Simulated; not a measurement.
cis-Sn(NCMe)2Cl4 (C4H6Cl4N2Sn). The state is a triplet with charge 0. Geometry PBE-D4/def2-SVP, that of the neutral singlet.

Cartesian coordinates in Å:
```
Sn -0.957 -0.130 0.786
N 0.140 -1.446 -1.004
C -0.064 -2.498 -1.469
C -0.384 -3.811 -1.992
H -1.266 -4.187 -1.432
H 0.463 -4.510 -1.846
H -0.634 -3.755 -3.069
Cl -1.738 1.419 2.435
N 0.744 1.577 0.301
C 1.090 2.640 0.637
C 1.470 3.960 1.098
H 0.768 4.258 1.905
H 1.404 4.696 0.273
H 2.501 3.951 1.502
Cl -2.447 -2.001 0.979
Cl 0.871 -1.047 2.024
Cl -1.963 0.884 -1.130
```

In the def2 sets Sn takes a core potential; there is no spin–orbit coupling. Single mean-field runs in def2-TZVP are fitted with def2-universal-jkfit. At PBE-D4/def2-TZVP the gap within one spin of the charge 0 triplet nearly closes, so an electron or hole may be smeared out by delocalisation error. At PBE0-D4/def2-TZVP a singlet of charge 0 lies 3.86 eV below the triplet at the same geometry.

(1) Estimate the α-spin orbital energies around the gap (eV) with PBE-D4/def2-TZVP, r2SCAN-D4/def2-TZVP, PBE0-D4/def2-TZVP.

Answers

(1) 
| orbital | PBE-D4/def2-TZVP | r2SCAN-D4/def2-TZVP | PBE0-D4/def2-TZVP |
| --- | --- | --- | --- |
| HOMO−5 | -7.44 | -7.81 | -8.87 |
| HOMO−4 | -7.34 | -7.77 | -8.82 |
| HOMO−3 | -7.22 | -7.63 | -8.71 |
| HOMO−2 | -7.19 | -7.56 | -8.59 |
| HOMO−1 | -7.13 | -7.52 | -8.59 |
| HOMO | -3.57 | -3.63 | -4.30 |
| LUMO | -1.52 | -1.37 | -0.62 |
| LUMO+1 | -1.19 | -0.97 | -0.20 |
| LUMO+2 | -1.15 | -0.96 | -0.13 |
| LUMO+3 | -1.05 | -0.82 | 0.03 |
| LUMO+4 | -0.16 | 0.61 | 0.61 |
| LUMO+5 | -0.06 | 0.70 | 0.71 |
| β HOMO | -6.86 | -7.16 | -7.88 |
| β LUMO | -6.81 | -7.05 | -6.74 |

Wall-clock times with 17 atoms in the input: PBE0-D4/def2-TZVP single point, 11 s; PBE-D4/def2-TZVP single point, 12 s; r2SCAN-D4/def2-TZVP single point, 13 s. They ran on one NVIDIA H100 GPU, with 2 threads of AMD EPYC 7R13. Launch command: `dft run in.yaml --threads 2 --pin off --events-out ev --progress --plain --max-ram 32768MiB --backend cuda --devices 0, --max-vram 18GiB`. The times give a sense of scale, and aren't a controlled comparison. The hosts and some GPUs were shared, and the program was a development build.
